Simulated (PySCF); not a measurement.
PySCF was given this input:
```python
from pyscf import gto, scf, dft

mol = gto.Mole()
mol.atom = '''
    C     0.00737565   -0.54258092   -0.03551608
    O    -0.02399647    0.76721111    0.02617374
    H     1.05649778   -0.91275134    0.04462160
    H    -0.43522191   -0.98812215    0.88627883
    H    -0.47355799   -0.98132992   -0.92719387
'''
mol.basis = '3-21g'
mol.spin = 1
mol.verbose = 5
mol.build()

mf = dft.UKS(mol)
mf.xc = 'blyp'
mf.disp = 'd3bj'
mf.kernel()
mf.analyze()
```

What does this run give for the <S^2>, dipole moment, HOMO energy, number of basis functions?


```
Property                     Result
-------------------------  --------
<S^2>                         0.752
dipole moment                1.94 D
HOMO energy                -4.79 eV
number of basis functions        24
```

These values belong to the state on which the SCF converged, which isn't shown to be the lowest.
